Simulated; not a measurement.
Task: Cm, 96 electrons, occupied as [Rn] 5f7 6d1 7s2. Method: Dirac Kohn-Sham, HCTH/407, spin-unpolarised, spherical densities, finite nucleus; open shells are shared between the two j in proportion to 2j + 1; Fermi nuclear charge, rms radius 5.8153 fm; computed with a radial shooting solver on a logarithmic mesh with Libxc functionals. Some entries of the table are withheld. Estimate them.

| orbital | occ. | eigenvalue (eV) | <r> (bohr) | <1/r> (bohr^-1) |
|---|---|---|---|---|
| 1s1/2 | 2 | -128332.2 | 0.01281 | 132.3 |
| 2s1/2 | 2 | -24383.55 | 0.05291 | 33.80 |
| 2p1/2 | 2 | -23583.98 | 0.04254 | (1) |
| 2p3/2 | 4 | -18846.13 | 0.05333 | (2) |
| 3s1/2 | 2 | -6246.124 | 0.1380 | 12.24 |
| 3p1/2 | 2 | -5873.784 | 0.1292 | 12.17 |
| 3p3/2 | 4 | -4769.389 | 0.1485 | 9.549 |
| 3d3/2 | 4 | -4175.834 | (3) | 9.457 |
| 3d5/2 | 6 | -3956.906 | (4) | 8.951 |
| 4s1/2 | 2 | -1634.841 | 0.2986 | 5.259 |
| 4p1/2 | 2 | -1463.251 | 0.2959 | 5.155 |
| 4p3/2 | 4 | -1168.636 | 0.3335 | 4.254 |
| 4d3/2 | 4 | -894.6868 | 0.3283 | 4.081 |
| 4d5/2 | 6 | -841.1890 | 0.3393 | 3.903 |
| 4f5/2 | 6 | -479.8719 | 0.3243 | 3.654 |
| 4f7/2 | 8 | -465.3959 | 0.3297 | 3.587 |
| 5s1/2 | 2 | -373.0998 | 0.6135 | 2.368 |
| 5p1/2 | 2 | -303.8848 | 0.6342 | 2.258 |
| 5p3/2 | 4 | -230.2889 | 0.7137 | 1.918 |
| 5d3/2 | 4 | -128.2570 | 0.7875 | 1.700 |
| 5d5/2 | 6 | -117.2257 | 0.8150 | 1.631 |
| 6s1/2 | 2 | -56.0903 | 1.345 | 0.9983 |
| 6p1/2 | 2 | -35.4949 | 1.496 | 0.8870 |
| 6p3/2 | 4 | -23.4969 | 1.750 | 0.7390 |
| 5f5/2 | 3 | (5) | 1.199 | 1.116 |
| 5f7/2 | 4 | (6) | 1.239 | 1.084 |
| 7s1/2 | 2 | -4.5233 | 3.872 | 0.3258 |
| 6d3/2 | 0.4 | -2.4767 | 3.034 | 0.4370 |
| 6d5/2 | 0.6 | -1.8877 | 3.354 | 0.3979 |

Result: 
(1) 2p1/2 <1/r> (bohr^-1): 33.82
(2) 2p3/2 <1/r> (bohr^-1): 23.95
(3) 3d3/2 <r> (bohr): 0.1277
(4) 3d5/2 <r> (bohr): 0.1333
(5) 5f5/2 eigenvalue (eV): -8.1523
(6) 5f7/2 eigenvalue (eV): -6.7236

The run behind this took 0.22 s on one thread (processor not recorded).
